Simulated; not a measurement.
All-electron atom: Zn III in [Ne] 3s1 3p6 3d10 4d1 (not the ground configuration).

Method: scalar-relativistic Kohn-Sham, PBEsol, spin-polarised, spherical densities, finite nucleus; open shells are filled with parallel spins first; Fermi nuclear charge, rms radius 3.9283 fm; computed with a radial shooting solver on a logarithmic mesh with Libxc functionals.

Energy parts (Ry):
total: -3576.29215
kinetic: 3632.75966
electron-nucleus: -8554.33172
Hartree: 1483.03694
exchange-correlation: -137.75702

Orbitals (lengths in bohr, moments of r in powers of bohr; <r^-3> diverges for s and p1/2; r(max) is where P^2 peaks):
orbital  occ.  eigenvalue (Ry)  <r^-3>       <r^4>   r(max)     <r^2>
1s up       1        -702.4692       -  0.00002987  0.03293  0.003408
1s down     1        -702.4133       -  0.00002988  0.03293  0.003408
2s up       1        -87.75037       -    0.006340   0.1893   0.06042
2s down     1        -87.69836       -    0.006335   0.1893   0.06041
2p up       3        -76.46908   795.0    0.004692   0.1520   0.04821
2p down     3        -76.41775   795.1    0.004687   0.1520   0.04819
3s up       1        -12.11410       -      0.4506   0.5871    0.5282
3s down     0        -11.98546       -      0.4561   0.5876    0.5309
3p up       3         -8.73913   105.1      0.5929   0.5902    0.5840
3p down     3         -8.61894   104.5      0.6034   0.5909    0.5884
3d up       5         -3.26153   10.58       1.698   0.5573    0.8423
3d down     5         -3.16463   10.46       1.778   0.5584    0.8608
4s up       0         -2.10593       -       38.05    1.780     4.928
4s down     0         -2.06523       -       35.47    1.776     4.799
4p up       0         -1.49589   8.035       81.69    2.108     7.182
4p down     0         -1.43945   8.656       70.67    2.093     6.741
4d up       1         -0.78545  0.5054       407.3    3.375     16.28

The highest occupied level is 4d up at -10.687 eV. The configuration is held as typed, so some empty levels lie below it. Summed over all electrons, <r^2> = 29.26 bohr^2, which gives a Langevin (diamagnetic) susceptibility term of -23.2 x 10^-6 cm^3/mol.

Time and hardware: the run behind this took 0.12 s on one thread (processor not recorded).
